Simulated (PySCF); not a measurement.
A mixed set of molecules.

All values: CAM-B3LYP/def2-SVPD (PySCF) at PBE0-D3(BJ)/def2-SVP geometries, gas phase, one conformer each. Core orbitals are frozen in the response; Δα² is half the sum of the squared differences of the principal polarisabilities.

Question: Rank by HOMO energy, lowest first.
A. `N([SiH]1C[SiH2]C1)C`
B. `[SiH2](CC=C)[SiH2]N`
C. `C[C@H](O)C(F)(F)F`
D. `Fc1cc(=S)cco1`
E. `C[C@H]1[SiH2]N[SiH2]C1`

Answer: C (-10.33 eV), E (-8.57 eV), B (-8.20 eV), A (-8.02 eV), D (-7.63 eV).

Question: Rank by HOMO–LUMO gap, highest first.
A. `Fc1cc(=S)cco1`
B. `C[C@H](O)C(F)(F)F`
C. `CNC1[SiH2]C[SiH2]1`
D. `CN[SiH]1C[SiH2]C1`
E. `C=CC[SiH2][SiH2]N`
F. `C[C@@H]1C[SiH2]N[SiH2]1`

Answer: B (11.34 eV), F (9.62 eV), D (9.13 eV), E (8.98 eV), C (8.51 eV), A (6.30 eV).

Question: Rank by mean static polarisability, lowest first.
A. `C=CC[SiH2][SiH2]N`
B. `FC([C@H](C)O)(F)F`
C. `CNC1[SiH2]C[SiH2]1`
D. `C[C@@H]1C[SiH2]N[SiH2]1`
E. `CN[SiH]1C[SiH2]C1`
F. `Fc1cc(=S)cco1`

Answer: B (6.69 Å³), F (13.30 Å³), D (13.80 Å³), E (14.10 Å³), C (14.43 Å³), A (15.66 Å³).

All values together:

```
                 SMILES    formula  μ (D)  HOMO (eV)  LUMO (eV)  α (Å³)  Δα (Å³)  electrons  α per electron (Å³)  ΔSCF removal energy (eV)
      CN[SiH]1C[SiH2]C1  C3H11NSi2   1.28      -8.02       1.11   14.10     3.92         64                0.220                      8.69
     CNC1[SiH2]C[SiH2]1  C3H11NSi2   1.17      -7.72       0.79   14.43     3.27         64                0.225                      8.42
C[C@@H]1C[SiH2]N[SiH2]1  C3H11NSi2   0.10      -8.57       1.05   13.80     3.07         64                0.216                      9.24
      C=CC[SiH2][SiH2]N  C3H11NSi2   1.52      -8.20       0.78   15.66     6.77         64                0.245                      8.88
      C[C@H](O)C(F)(F)F    C3H5F3O   1.69     -10.33       1.01    6.69     0.74         58                0.115                     11.46
          Fc1cc(=S)cco1    C5H3FOS   3.82      -7.63      -1.33   13.30    11.16         66                0.202                         –
```

Conformers: `[CH3:1][NH:2][SiH:3]1[CH2:4][SiH2:5][CH2:6]1` with C1–N2–Si3–C4 -165°; `[CH3:1][NH:2][CH:3]1[SiH2:4][CH2:5][SiH2:6]1` with C1–N2–C3–Si4 -173°, N2–C3–Si4–C5 144°, C3–Si4–C5–Si6 -20°, Si4–C5–Si6–C3 20°, N2–C3–Si6–C5 -144°; `[CH3:1][C@@H:2]1[CH2:3][SiH2:4][NH:5][SiH2:6]1` with C1–C2–C3–Si4 -164°, C2–C3–Si4–N5 29°, C3–Si4–N5–Si6 -9°, Si4–N5–Si6–C2 -10°; `[CH2:1]=[CH:2][CH2:3][SiH2:4][SiH2:5][NH2:6]` with C1–C2–C3–Si4 106°, C2–C3–Si4–Si5 171°, C3–Si4–Si5–N6 -58°, Si4–Si5–N6–H -56° and 166°; `[CH3:1][C@H:2]([OH:3])[C:4]([F:5])([F:6])[F:7]` with C1–C2–O3–H 179°.

A dash marks a removal energy that wasn't run or isn't settled.

Q: By how much does the ΔSCF value exceed −ε(HOMO) over the species that have both?

A: By 0.67 to 1.13 eV, 0.77 eV on average, over 5 species.

Run times: 6 timed runs behind this (TDDFT CAM-B3LYP/def2-SVPD; inputs of 11 to 17 atoms) took 47 s to 2.4 min of wall time each (median 1.8 min), on one thread (processor not recorded).
